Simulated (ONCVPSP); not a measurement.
**PBE ONCV dataset for uranium, scalar-relativistic all-electron reference.**

| Item | Value |
| --- | --- |
| Element | uranium |
| Generator | ONCVPSP 4.0.1 |
| Type | optimised norm-conserving Vanderbilt (ONCV) |
| Functional | PBE |
| Relativity | scalar-relativistic |
| Frozen core | [Xe] 4f14 5d10 |
| Valence charge | 14 |
| Reference configuration | 5f3 6s2 6p6 6d2 7s1 |
| Partial waves | 6s+7s: rc 1.95 bohr, ncon 4, nbas 8, qcut 4.7 1/bohr, 3 projectors, debl 2.7 Ha; 6p: rc 1.95 bohr, ncon 4, nbas 8, qcut 4.4 1/bohr, 2 projectors, debl 0.6 Ha; 6d: rc 3.90 bohr, ncon 4, nbas 9, qcut 3.6 1/bohr, 1 projector; 5f: rc 1.70 bohr, ncon 4, nbas 9, qcut 9.4 1/bohr, 3 projectors, debl 1.2 Ha |
| Local potential | polynomial inside 1.55 bohr (lpopt 4, dvloc0 0 Ha) |
| Core correction | none |

In the p channel the program set the typed energies aside and used -0.826, 0.250 Ha.

- Cutoffs needed: 36 Ha and 51 Ha (the cutoffs (Ha) at which the residual kinetic energy of the hardest occupied pseudo-wave falls to 1 and 0.1 mHa per electron)
- Ghost test: no bound ghost flagged; GHOST(+) flagged for p at 142.4 eV, s at 189.3 eV
- Largest excitation error: -4.3 meV (all-electron minus pseudo) for 5f3 6s2 6p6 6d1 7s0, out of 4 test configurations

The ONCVPSP run behind this took 8.3 s on one thread (processor not recorded).
